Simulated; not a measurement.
The mean radii <r> (bohr) of the occupied orbitals of an atom or ion are listed with their occupations. Calculated with a radial shooting solver on a logarithmic mesh with Libxc functionals: scalar-relativistic Kohn-Sham, exchange-only B88, spin-polarised, spherical densities, finite nucleus; Fermi nuclear charge, rms radius of each element as measured or else 0.836 A^(1/3) + 0.57 fm.

| orbital | occ. | <r> |
|---|---|---|
| 1s down | 1 | 0.01366 |
| 1s up | 1 | 0.01366 |
| 2s up | 1 | 0.05733 |
| 2s down | 1 | 0.05733 |
| 2p up | 3 | 0.05340 |
| 2p down | 3 | 0.05340 |
| 3s up | 1 | 0.1479 |
| 3s down | 1 | 0.1479 |
| 3p up | 3 | 0.1521 |
| 3p down | 3 | 0.1521 |
| 3d up | 5 | 0.1383 |
| 3d down | 5 | 0.1383 |
| 4s up | 1 | 0.3203 |
| 4s down | 1 | 0.3203 |
| 4p up | 3 | 0.3450 |
| 4p down | 3 | 0.3450 |
| 4d up | 5 | 0.3580 |
| 4d down | 5 | 0.3580 |
| 4f up | 7 | 0.3547 |
| 4f down | 7 | 0.3546 |
| 5s up | 1 | 0.6677 |
| 5s down | 1 | 0.6668 |
| 5p up | 3 | 0.7521 |
| 5p down | 3 | 0.7505 |
| 5d up | 5 | 0.8848 |
| 5d down | 5 | 0.8824 |
| 6s up | 1 | 1.468 |
| 6s down | 1 | 1.475 |
| 6p up | 3 | 1.803 |
| 6p down | 3 | 1.823 |
| 5f up | 3 | 1.454 |
| 7s up | 1 | 3.705 |
| 7s down | 1 | 3.793 |

Name the element and its charge. Open shells, if any, are filled with parallel spins first.

Answer. Z = 92, uranium, charge +1: U+ in [Rn] 5f3 7s2. The 1s radius gives Z: for a bare nucleus <r> = (2 gamma + 1)/(2Z) with gamma = sqrt(1 - (Z/c)^2), 0.01349 bohr for Z = 92, and screening makes it slightly larger (0.01366 here). The occupations add up to 91, and the charge is Z minus that.

The run behind this took 0.32 s of wall time on one thread of Arm Neoverse V2. The host was shared with other jobs, which can slow a run.
